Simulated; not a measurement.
Input file:

```yaml
crystal:
  periodic: [false, false, false]
  atoms:
    - { symbol: Si, position_ang: [-2.2368, 0.0851, -0.5649] }
    - { symbol: O, position_ang: [-0.8555, -0.0671, 0.2464] }
    - { symbol: C, position_ang: [0.324, -0.2437, -0.5198] }
    - { symbol: Si, position_ang: [2.0107, -0.3936, 0.5071] }
    - { symbol: S, position_ang: [2.1456, 1.3362, 1.7257] }
    - { symbol: H, position_ang: [-2.5171, -1.0544, -1.4172] }
    - { symbol: H, position_ang: [-2.1502, 1.3235, -1.4482] }
    - { symbol: H, position_ang: [-3.3554, 0.3173, 0.3845] }
    - { symbol: H, position_ang: [0.4951, 0.6232, -1.1439] }
    - { symbol: H, position_ang: [0.2707, -1.1537, -1.0901] }
    - { symbol: H, position_ang: [3.4078, 1.8024, 1.41928] }
    - { symbol: H, position_ang: [1.9011, -1.5897, 1.4108] }
    - { symbol: H, position_ang: [0.8767, 1.2889, 2.2827] }
basis:
  gaussian: { orbitals: def2-SVP }
hamiltonian:
  xc: pbe0
  dispersion: d4
relax:
  f_tol: 0.02
  max_steps: 50
```

Command:

```bash
$ dft run input.yaml --threads 2 --pin off --max-ram 3072MiB --backend cpu --events-out ev --progress --plain --runs-dir out
```

Hardware: 2 threads of Arm Neoverse N1, with other jobs on the host.

Q: Roughly how long does this run take, and how much memory?

A: 3.9 min, with a peak of 0.31 GiB, for 32 ionic steps.
